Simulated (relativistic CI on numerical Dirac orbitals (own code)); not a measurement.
# Sensitivity of the levels of Fl⁷⁸⁺ to α and to the nuclear radius

These numbers are calculated, not measured: Dirac-Coulomb-Breit CI, orbitals from a KLI potential per configuration, derivatives by finite differences, unscaled Slater integrals, QED left out (own radial code, finite nucleus).

Configurations in the expansion (outside the closed core [Ar] 3d10): 4s2.4p6, 4s2.4p5.4d, 4s2.4p5.4f, 4s.4p6.4d, 4s.4p6.4f. Double excitations out of closed p, d and f shells are left out; levels of such configurations are missing from the list, as are those of other unlisted configurations, and high levels can miss mixing partners.

With x = (α/α₀)² − 1 an excitation energy changes as ω = ω₀ + qx; K = 2q/ω₀ is the relative enhancement. Terms are leading LS components, so labels can repeat. The field-shift factor is F = δν/δ⟨r²⟩ for the transition from the lowest level.

Lowest level 4s2.4p6 1S_0.

```csv
Level,ω₀ (cm⁻¹),q (cm⁻¹),K,F (GHz/fm²)
4s2.4p5.4d 3P°_0,2434428,259200,0.213,572
4s2.4p5.4d 3P°_1,2529520,272500,0.215,583
4s2.4p5.4d 3F°_3,2544705,258700,0.203,563
4s2.4p5.4d 3D°_2,2568523,261500,0.204,577
4s2.4p5.4d 3F°_4,3942166,1.792e+06,0.909,1060
4s2.4p5.4d 1D°_2,3980546,1.794e+06,0.901,1080
4s2.4p5.4d 3D°_3,4057874,1.795e+06,0.884,1090
4s2.4p5.4d 1P°_1,4321950,1.821e+06,0.843,1050
4s2.4p5.4f 3D_1,6826609,1.826e+06,0.535,1560
4s2.4p5.4f 3G_4,6901408,1.808e+06,0.524,1740
4s2.4p5.4f 3D_2,6916582,1.829e+06,0.529,1670
4s2.4p5.4f 3F_3,6953683,1.813e+06,0.521,1740
4s2.4p5.4f 3G_5,7335242,2.244e+06,0.612,1920
4s2.4p5.4f 1F_3,7385642,2.256e+06,0.611,1870
4s2.4p5.4f 3F_4,7437060,2.252e+06,0.606,1930
4s2.4p5.4f 1D_2,7439717,2.258e+06,0.607,1880
4s2.4p5.4d 3F°_2,10872022,1.531e+07,2.82,-33500
4s2.4p5.4d 3D°_1,11147617,1.528e+07,2.74,-33300
4s2.4p5.4d 3P°_2,12338571,1.686e+07,2.73,-33000
4s2.4p5.4d 3F°_3,12375014,1.685e+07,2.72,-33000
4s.4p6.4d 3D_1,12933103,1.548e+07,2.39,-139000
4s.4p6.4d 3D_2,12991142,1.549e+07,2.39,-139000
4s.4p6.4d 3D_3,14366504,1.703e+07,2.37,-137000
```

At this charge energies of transitions that change n are usually good to better than 1 %, and those within a shell (Δn = 0) to a few per cent.
